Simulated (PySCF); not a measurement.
H3F2GaGe (SMILES [F][Ga]([F])[GeH3]), singlet, at a GFN2-xTB geometry (such geometries of metal compounds can be far from the true shape).

The PySCF input:
```python
from pyscf import gto, scf, dft, solvent

mol = gto.Mole()
mol.atom = '''
    Ga    0.38946353   -0.43742440    0.56022894
    F     2.10025903   -0.88970022    0.46200706
    F    -0.35205624   -1.05384472    2.04683439
    Ge   -0.77362742    0.86407436   -1.11143100
    H    -1.62265813    1.90395735   -0.44023233
    H     0.22636424    1.53159067   -2.00714691
    H    -1.65482345   -0.03386708   -1.93349873
'''
mol.basis = '6-31g'
mol.verbose = 4
mol.build()

mf = dft.RKS(mol)
mf.xc = 'b3lyp'
mf = mf.PCM()
mf.with_solvent.method = 'IEF-PCM'
mf.with_solvent.eps = 35.688
mf.kernel()
```

Question: Give the nuclear repulsion energy at the level B3LYP/6-31G, IEF-PCM(acetonitrile) (PySCF).

Answer: 536.6579 Eh

Question: Give the HOMO-LUMO gap at the level B3LYP/6-31G, IEF-PCM(acetonitrile).

Answer: 7.19 eV

Question: Give the Mulliken (on the basis functions themselves) charges in atom order at the level B3LYP/6-31G, IEF-PCM(acetonitrile).

Answer: Ga1 0.81, F2 -0.49, F3 -0.49, Ge4 0.25, H5 -0.03, H6 -0.03, H7 -0.03

Question: Predict the total energy from B3LYP/6-31G, IEF-PCM(acetonitrile).

Answer: -4202.8128 Eh
